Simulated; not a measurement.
A set of 12 reactions (redistribution), with CCSD(T)/CBS values in kJ/mol:

```json
{"reaction": "`CO[SiH2]B(O)F` + `[CH3][AlH][OH]` → `OB(O)F` + `CO[SiH2][AlH][CH3]`", "ΔE": "12.6"}
{"reaction": "`F[SiH2]C(Cl)Br` + `CN(C)[SiH3]` → `[SiH3]C(Cl)Br` + `CN([SiH3])CF`", "ΔE": "183.4"}
{"reaction": "`C[N]([GeH3])[SiH2]F` + `O[SiH](F)[AlH2]` → `C[N]([GeH3])[SiH](O)F` + `F[SiH2][AlH2]`", "ΔE": "-9.0"}
{"reaction": "`O[SiH](F)C[SiH3]` + `OBCBr` → `OB[SiH](O)F` + `[SiH3]CCBr`", "ΔE": "97.2"}
{"reaction": "`CO[SiH2][O][GeH3]` + `[InH3]` → `[SiH3][O][GeH3]` + `C[O][InH2]`", "ΔE": "67.4"}
{"reaction": "`C[CH]([SiH3])[AlH][NH2]` + `[AlH2][BH]Cl` → `[NH2][AlH][AlH2]` + `CC([SiH3])BCl`", "ΔE": "-51.7"}
{"reaction": "`F[Si](F)(F)BCl` + `CNC1C[SiH2]1` → `ClBC1C[SiH2]1` + `CN[Si](F)(F)F`", "ΔE": "-225.7"}
{"reaction": "`BC(F)OC=O` + `CO[SiH](F)[SiH3]` → `B[SiH](F)OC` + `O=COC(F)[SiH3]`", "ΔE": "33.9"}
{"reaction": "`S=C[SiH2]S` + `O[SiH2]O[SiH](F)F` → `F[SiH](F)O[SiH2]S` + `O[SiH2]C=S`", "ΔE": "7.8"}
{"reaction": "`[GaH2][Br]` + `FC1=NB[Se]1` → `[F][GaH][Br]` + `B1N=C[Se]1`", "ΔE": "-119.7"}
{"reaction": "`[GeH3][SiH2][SiH2][SiH2][GeH3]` + `F[SiH2][AlH2]` → `[SiH3][SiH2][SiH2][GeH3]` + `F[SiH2][AlH][GeH3]`", "ΔE": "-6.9"}
{"reaction": "`CO[SiH2][O][GeH3]` + `BC(O)[SiH3]` → `B[CH](O)[GeH3]` + `CO[SiH2]O[SiH3]`", "ΔE": "-69.4"}
```

Isolated molecules relaxed with PBE0-D4/def2-TZVP; ΔE leaves out vibrations. CCSD(T)/CBS is the MP2 limit (def2-TZVPP, def2-QZVPP) plus CCSD(T) − MP2 in def2-TZVPP, frozen cores. Functionals use def2-TZVPP. B3LYP here is the variant with VWN-RPA as its local correlation; programs differ in this. def2 core potentials past Kr. For Br, Ga, Ge, In, Se outer-core shells are correlated without core-valence functions, which leaves a few kJ/mol of doubt a bond. Scalar relativity is left out up to krypton. Each species was taken in one conformer, which may not be the lowest.

(1) Give the mean, mean absolute and largest difference (level minus CCSD(T)/CBS, kJ/mol) for: r2SCAN-D4, B3LYP-D4, ωB97M-V, B2PLYP, r2SCAN, HF/def2-TZVPP, MP2/def2-TZVPP, SCS-MP2/def2-TZVPP, CCSD/def2-TZVPP, CCSD(T)/def2-TZVPP, SCS-MP2/def2-QZVPP, HF/CBS(def2), MP2/CBS(def2), CCSD/CBS(def2). (Best estimate.)

The largest T1 diagnostic in the set is 0.017, for `C[O][InH2]` (customary mark 0.02).

CCSD(T)/CBS is a level of theory with its own doubt, and the functionals carry their triple-zeta basis error, so these figures describe this set and don't rank the functionals.

## Answers

(1) Computed: 
```
             level  mean  mean absolute  largest
         r2SCAN-D4   0.5            4.1     10.1
          B3LYP-D4   1.6            3.9     12.3
           ωB97M-V   3.0            4.8     14.9
            B2PLYP   0.5            2.2     -4.9
            r2SCAN   0.3            4.1      9.9
     HF/def2-TZVPP   2.4            7.4     23.7
    MP2/def2-TZVPP   0.3            3.8    -10.1
SCS-MP2/def2-TZVPP   0.7            2.1      4.4
   CCSD/def2-TZVPP   0.7            3.0     10.2
CCSD(T)/def2-TZVPP   0.3            2.2      6.4
SCS-MP2/def2-QZVPP   0.6            2.8     -6.0
      HF/CBS(def2)   2.5            7.0     23.1
     MP2/CBS(def2)   0.0            5.0    -13.5
    CCSD/CBS(def2)   0.4            1.2      3.8
```

Wall-clock times of runs on species here (4 to 17 atoms): PBE0-D4/def2-TZVPP single point (46 runs), 1.1 to 12 s each on 2 to 8 threads, plus one NVIDIA H100 GPU for 4 of the runs; r2SCAN-D4/def2-TZVPP single point (46 runs), 1.9 to 16 s each on 2 to 8 threads, plus one NVIDIA H100 GPU for 4 of the runs; wB97M-V/def2-TZVPP single point (46 runs), 3.9 to 21 s each on 2 to 8 threads, plus one NVIDIA H100 GPU for 4 of the runs; MP2/def2-QZVPP single point (45 runs), 6 to 50 s each on 2 to 8 threads, plus one NVIDIA H100 GPU for 4 of the runs; PBE0-D4/def2-TZVP relaxation (46 runs), 6 s to 2.4 min each on 2 to 8 threads, plus one NVIDIA H100 GPU for 4 of the runs; PBE0-D4/def2-TZVP vibrational analysis (29 runs), 30 s to 3.7 min each on 2 to 8 threads, plus one NVIDIA H100 GPU for one of the runs. They ran on various AMD EPYC, Arm Neoverse and Intel Xeon processors (where recorded). Some hosts and some GPUs were shared with other jobs. The program was a development build.
